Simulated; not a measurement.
Reaction (redistribution): `CC([SiH3])[TeH]` + `C=C[CH2][SnH3]` → `C=CC[TeH]` + `C[CH]([SiH3])[SnH3]`

Calculated with an electronic-structure code (gas phase, PBE0-D4/def2-TZVP geometries, no zero-point term in ΔE). CCSD(T)/CBS is the MP2 limit (def2-TZVPP, def2-QZVPP) plus CCSD(T) − MP2 in def2-TZVPP, frozen cores. DFT in def2-TZVPP. B3LYP here is the variant with VWN-RPA as its local correlation; programs differ in this. def2 core potentials past Kr. For Sn, Te outer-core shells are correlated without core-valence functions, which leaves a few kJ/mol of doubt a bond. One conformer a species, not always the lowest.

```json
{"level": "PBE-D4", "ΔE (eV)": "0.04"}
{"level": "PBE0-D4", "ΔE (eV)": "0.04"}
{"level": "B3LYP-D4", "ΔE (eV)": "0.04"}
{"level": "PBE", "ΔE (eV)": "0.03"}
{"level": "r2SCAN", "ΔE (eV)": "0.04"}
{"level": "SCS-MP2/def2-TZVPP", "ΔE (eV)": "0.04"}
{"level": "CCSD/def2-TZVPP", "ΔE (eV)": "0.03"}
{"level": "MP2/def2-QZVPP", "ΔE (eV)": "0.05"}
```

Problem. What does CCSD(T)/CBS give? (Estimate.)

Solution. The calculation gave: +0.04 eV. The listed levels differ from it by 0.00, 0.00, 0.00, -0.01, 0.00, 0.00, -0.01, 0.01 eV.

Largest T1 diagnostic among the species: 0.012.

CCSD(T)/CBS has its own doubt, a few kJ/mol and more with outer-core shells, so smaller differences from it don't rank the levels.

Wall times of runs on species here (10 to 14 atoms): PBE-D4/def2-TZVPP single point (4 runs), 1.6 to 3.8 s each on 2 to 4 threads, plus one NVIDIA H100 GPU for one of the runs; PBE0-D4/def2-TZVP vibrational analysis (2 runs), 89 s to 13 min each on 4 threads. They ran on AMD EPYC 7R13 or Arm Neoverse V1 (where recorded). Some hosts and some GPUs were shared, and the program was a development build.
